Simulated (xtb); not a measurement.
Input for xtb:
```
$ xtb mol.xyz --gfn 1 --opt --json

# file mol.xyz
4

P      0.05959423     0.07921973     0.09181765
H     -0.07448134     1.14015394    -0.73992527
H      1.03111620    -0.62100733    -0.53404669
H     -0.99868565    -0.57413218    -0.55650653
```

**Question.** What does this run give for the HOMO-LUMO gap, total energy at the end of the optimisation?

**Answer.** 
```
Quantity                                          Value
-------------------------------------------  ----------
HOMO-LUMO gap                                   7.03 eV
total energy at the end of the optimisation  -4.2453 Eh
```
